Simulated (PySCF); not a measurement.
From one molecule to another.

First species: C₆H₁₀O₃Si.
SMILES: `O=CC[C@H]1COCC(=O)[SiH2]1`

Second species: C4H14NPSi2.
InChI=1S/C4H14NPSi2/c1-2-5-3-7-8(6)4-5/h8H,2-4,6-7H2,1H3/t8-/m1/s1

Levels: PBE0/pcSseg-1 for HOMO energy, LUMO energy and HOMO–LUMO gap. Geometries: GFN2-xTB. Each structure is a single optimised conformer of the isolated species, non-relativistic unless stated; the electronic structure was computed with PySCF and density fitting.

Values for the first species:

```
HOMO energy   : -6.18 eV
LUMO energy   : -1.44 eV
HOMO–LUMO gap : 4.74 eV
```

**Question.** Estimate the same properties for the second species, and the change in each.

**Answer.** 
| property | first | second | second less first |
| --- | --- | --- | --- |
| HOMO energy | -6.18 eV | -5.97 eV | +0.21 eV |
| LUMO energy | -1.44 eV | -0.04 eV | +1.40 eV |
| HOMO–LUMO gap | 4.74 eV | 5.93 eV | +1.19 eV |

Time and hardware: of two timed runs behind this (PBE0/pcSseg-1 NMR shielding; inputs of 20 to 22 atoms), the shorter took 64 s of wall time and the longer 1.9 min, on one thread of Arm Neoverse N1 or Arm Neoverse V1. The hosts were shared with other jobs, which can slow a run.
